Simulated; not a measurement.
These are the eigenvalues of the occupied orbitals of an atom or ion with whole-number occupations (hartree). Calculated with a radial shooting solver on a logarithmic mesh with Libxc functionals: scalar-relativistic Kohn-Sham, r2SCAN, spin-unpolarised, spherical densities, finite nucleus; meta-GGA in the generalised Kohn-Sham scheme; Fermi nuclear charge, rms radius of each element as measured or else 0.836 A^(1/3) + 0.57 fm.

orbital  eigenvalue
1s        -6249.816
2s        -1246.650
2p        -966.2929
3s        -331.0418
3p        -255.5017
3d        -204.9075
4s        -92.97655
4p        -68.42867
4d        -49.06165
4f        -30.42168
5s        -23.63469
5p        -15.64933
5d         -8.75889
6s         -4.70243
6p         -2.69774
5f         -2.41538
6d         -1.12950

Which element is it, and in what charge state? The configuration may be excited.

Answer. Z = 107, bohrium, charge +3: Bh3+ in [Rn] 5f14 6d4. The list shows which subshells hold electrons but not how many an open one holds; the 1s level, -6249.8 hartree, gives Z - s = 111.8 by -(Z - s)^2/2, which with screening and relativity narrows Z to a few neighbours, and the depths of the outer levels then fix element, charge and occupations together.

Cost: the calculation behind this took 0.2 s on one thread (processor not recorded).
